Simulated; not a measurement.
Program: an electronic-structure code. Geometries: PBE0-D4/def2-TZVP. ΔE: electronic, gas phase. CCSD(T)/CBS adds triple-zeta CCSD(T) − MP2 to the extrapolated MP2 energy (def2 sets, frozen cores). This one scheme is used for every species. DFT in def2-TZVPP. Elements past krypton have def2 core potentials. For I outer-core shells are correlated without core-valence functions, which leaves a few kJ/mol of doubt a bond. One conformer a species, not always the lowest.

`FCc1ccccc1` + HI → `Ic1ccccc1` + fluoromethane  (substitution at a C–C bond)

`FCc1ccccc1`:

```xyz
15

F     0.798   -1.280    2.596
C     0.937   -0.051    1.989
C     0.297   -0.024    0.634
C     0.367    1.141   -0.124
C    -0.217    1.198   -1.378
C    -0.877    0.089   -1.889
C    -0.947   -1.072   -1.136
C    -0.363   -1.131    0.121
H     0.481    0.697    2.647
H     2.009    0.162    1.915
H     0.883    2.012    0.270
H    -0.156    2.111   -1.959
H    -1.334    0.132   -2.870
H    -1.461   -1.943   -1.529
H    -0.417   -2.038    0.710
```

HI:

Z-matrix (Å, degrees):
```
I
H 1 1.610
```

`Ic1ccccc1`:

Cartesian coordinates in Å:
```
I -0.414 2.767 1.898
C -0.158 1.058 0.726
C 0.318 1.185 -0.570
C 0.485 0.046 -1.343
C 0.180 -1.204 -0.826
C -0.295 -1.316 0.471
C -0.467 -0.185 1.256
H 0.556 2.161 -0.973
H 0.857 0.141 -2.357
H 0.313 -2.091 -1.435
H -0.536 -2.290 0.883
H -0.839 -0.272 2.269
```

`CF`:

```xyz
5

C     0.033    0.051   -0.004
F    -0.719   -1.099    0.080
H     1.052   -0.164    0.327
H    -0.411    0.816    0.637
H     0.045    0.395   -1.040
```

```json
{"level": "PBE0-D4", "ΔE (kJ/mol)": "21.8"}
{"level": "HF/def2-TZVPP", "ΔE (kJ/mol)": "30.9"}
```

Task: What does CCSD(T)/CBS give? (Estimate.)

Result: the program gave: +13.7 kJ/mol. The listed levels differ from it by 8.1, 17.2 kJ/mol.

Largest T1 diagnostic among the species: 0.010.

At CCSD(T), def2-SVP lies +25.1 kJ/mol from the extrapolated value and def2-TZVPP +3.8 kJ/mol. The D4 term adds −3.7 kJ/mol with B3LYP and −1.8 kJ/mol with PBE0; it sums over pairs of atoms, weighted by their polarisabilities, and B3LYP, whose exchange is more repulsive, gets the larger term.

B3LYP here is the variant with VWN-RPA as its local correlation; programs differ in this.

CCSD(T)/CBS has its own doubt, a few kJ/mol and more with outer-core shells, so smaller differences from it don't rank the levels.

Wall-clock times of runs on species here (2 to 15 atoms): CCSD(T)/def2-SVP single point (4 runs), 0.25 to 50 s each on 2 to 4 threads, plus one NVIDIA H100 GPU for one of the runs; PBE0-D4/def2-TZVPP single point (4 runs), 0.35 to 12 s each on 2 to 4 threads, plus one NVIDIA H100 GPU for one of the runs; PBE0-D4/def2-TZVP relaxation (4 runs), 2 to 52 s each on 2 to 4 threads, plus one NVIDIA H100 GPU for one of the runs; PBE0-D4/def2-TZVP vibrational analysis (4 runs), 3.6 s to 10 min each on 2 to 4 threads, plus one NVIDIA H100 GPU for one of the runs. They ran on AMD EPYC 7R13 or Arm Neoverse V1 (where recorded). Some hosts and some GPUs were shared with other jobs. The program was a development build.
